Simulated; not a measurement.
Relaxation of [AsH3]+ (start shape: trigonal planar). Method: Hartree-Fock/def2-TZVP, unrestricted as run.

Input:
```yaml
crystal:
  periodic: [false, false, false]
  atoms:
    - { symbol: As, position_ang: [0.0, 0.0, 0.0] }
    - { symbol: H, position_ang: [1.5896, 0.0, 0.0] }
    - { symbol: H, position_ang: [-0.7948, 1.3767, 0.0] }
    - { symbol: H, position_ang: [-0.7948, -1.3767, 0.0] }
basis:
  gaussian: { orbitals: def2-TZVP }
hamiltonian:
  xc: hf
total_charge: 1
magnetization:
  spin_polarized: true
  initial_magnetization: 1
relax:
  f_tol: 0.004
  max_steps: 150
  escape_saddle: false
```

Output:

```
[...]
integrals: 0.01 GiB planned
502 factors; integrals over basis functions are off by at most 2.4e-4 eV
mean field: 0.14 GiB planned
mean field evaluation 1: about -60833.1080 eV, gradient 7.6e0 eV
mean field evaluation 2: about -60833.1087 eV, gradient 7.6e0 eV
mean field evaluation 4: about -60833.6458 eV, gradient 1.5e0 eV
mean field evaluation 8: about -60833.6713 eV, gradient 1.9e-4 eV
mean field -60833.67126048 eV, -2235.5961842792 hartree, gradient 1.7e-5 eV, S^2 0.774013; 0 other end points of the search recorded, 0 dependent functions left out
the calculation of the forces begins
reference -60833.67126048 eV, -2235.5961842792 hartree; 18, 17 occupied and 48, 49 virtual orbitals, 502 factors
relax step   1: F+E_penalty+E_count = -60833.67126048 eV  Δ(F+E_penalty+E_count) = +0.000e0 eV  max|allowed force component| = 1.987e0 eV/Å  Δτ_max = 0.0000 Å  (33 SCF iters, accepted)
these checks for a lower state are left out or cut short: starts, cluster_reference, orbital_swaps, neighbouring_geometries, increment
integrals: 0.01 GiB planned
502 factors; integrals over basis functions are off by at most 2.6e-4 eV
mean field: 0.14 GiB planned
mean field evaluation 16: about -60834.0399 eV, gradient 3.0e-2 eV
mean field -60834.03987732 eV, -2235.6097306981 hartree, gradient 3.9e-5 eV, S^2 0.767913; 0 other end points of the search recorded, 0 dependent functions left out
the calculation of the forces begins
reference -60834.03987732 eV, -2235.6097306981 hartree; 18, 17 occupied and 48, 49 virtual orbitals, 502 factors
relax step   2: F+E_penalty+E_count = -60834.03987732 eV  Δ(F+E_penalty+E_count) = -3.686e-1 eV  max|allowed force component| = 2.899e-1 eV/Å  Δτ_max = 0.1273 Å  (31 SCF iters, accepted)
these checks for a lower state are left out or cut short: starts, cluster_reference, orbital_swaps, neighbouring_geometries, increment
integrals: 0.01 GiB planned
502 factors; integrals over basis functions are off by at most 2.6e-4 eV
mean field: 0.14 GiB planned
mean field -60834.04527503 eV, -2235.6099290606 hartree, gradient 4.1e-5 eV, S^2 0.768421; 0 other end points of the search recorded, 0 dependent functions left out
the calculation of the forces begins
reference -60834.04527503 eV, -2235.6099290606 hartree; 18, 17 occupied and 48, 49 virtual orbitals, 502 factors
relax step   3: F+E_penalty+E_count = -60834.04527503 eV  Δ(F+E_penalty+E_count) = -5.398e-3 eV  max|allowed force component| = 5.995e-3 eV/Å  Δτ_max = 0.0128 Å  (25 SCF iters, accepted)
these checks for a lower state are left out or cut short: starts, cluster_reference, orbital_swaps, neighbouring_geometries, increment
integrals: 0.01 GiB planned
502 factors; integrals over basis functions are off by at most 2.6e-4 eV
mean field: 0.14 GiB planned
mean field -60834.04527744 eV, -2235.6099291491 hartree, gradient 1.6e-5 eV, S^2 0.768410; 0 other end points of the search recorded, 0 dependent functions left out
the calculation of the forces begins
reference -60834.04527744 eV, -2235.6099291491 hartree; 18, 17 occupied and 48, 49 virtual orbitals, 502 factors
relax step   4: F+E_penalty+E_count = -60834.04527744 eV  Δ(F+E_penalty+E_count) = -2.410e-6 eV  max|allowed force component| = 1.942e-5 eV/Å  Δτ_max = 0.0003 Å  (18 SCF iters, accepted)
integrals: 0.01 GiB planned
502 factors; integrals over basis functions are off by at most 2.6e-4 eV
mean field: 0.14 GiB planned
mean field evaluation 32: about -60834.0453 eV, gradient 1.6e-5 eV
mean field -60834.04527744 eV, -2235.6099291491 hartree, gradient 1.6e-5 eV, S^2 0.768410; 1 other end points of the search recorded, 0 dependent functions left out
the calculation of the forces begins
reference -60834.04527744 eV, -2235.6099291491 hartree; 18, 17 occupied and 48, 49 virtual orbitals, 502 factors
Total energy: -60834.04527744 eV, -2235.6099291491 hartree
Atom 0 at     0.000000    -0.000000    -0.000000 Å, force     0.000000     0.000000    -0.000000 eV/Å
Atom 1 at     1.474845     0.000000     0.000000 Å, force    -0.000019    -0.000000    -0.000000 eV/Å
Atom 2 at    -0.737422     1.277253     0.000000 Å, force     0.000010    -0.000016    -0.000000 eV/Å
Atom 3 at    -0.737422    -1.277253     0.000000 Å, force     0.000010     0.000016     0.000000 eV/Å
Dipole moment:     0.000000    -0.000000     0.000000 e Å
```

Vibrations at the relaxed geometry, end of the output:

```
mean field evaluation 64: about -60834.0442 eV, gradient 6.0e-2 eV
mean field -60834.04524785 eV, -2235.6099280615 hartree, gradient 1.2e-6 eV, S^2 0.768390; 0 other end points of the search recorded, 0 dependent functions left out
the calculation of the forces begins
reference -60834.04524785 eV, -2235.6099280615 hartree; 18, 17 occupied and 48, 49 virtual orbitals, 499 factors
WARN: phonons: modes at or below zero, which the zero-point energy, F, S and C_V leave out: 1, the lowest at -762.51 cm⁻¹ …
Total energy: -60834.04527453 eV, -2235.6099290420 hartree
Atom 0 at     0.000000     0.000000     0.000000 Å, force     0.000000    -0.000000    -0.000000 eV/Å
Atom 1 at     1.474845     0.000000     0.000000 Å, force    -0.000018    -0.000000     0.000000 eV/Å
Atom 2 at    -0.737422     1.277253     0.000000 Å, force     0.000009    -0.000015    -0.000000 eV/Å
Atom 3 at    -0.737422    -1.277253     0.000000 Å, force     0.000009     0.000015     0.000000 eV/Å
Dipole moment:     0.000000    -0.000000     0.000000 e Å
Vibrations: -762.51 978.10 978.10 2464.83 2522.45 2522.45 cm⁻¹, zero-point energy 0.586812 eV
```

Outcome: the intended bonds are there, in a shape that is trigonal planar; first-order saddle, 763i cm⁻¹. The symmetry of the start probably held the run here. Following the imaginary mode down leads 0.222 eV lower, to a minimum (same bonds, pyramidal, angles summing to 337°; C3v). <S²> = 0.77 at the planar saddle and 0.76 at the minimum. Bonds are judged by distance (1.2 times the sum of covalent radii, 1.32 for bridging hydrogen, 1.5 where pieces are held stiffly; atoms across a flat four-ring of two O, N, S or halogen bridges, and doubly bridged s-block atoms, are not joined).
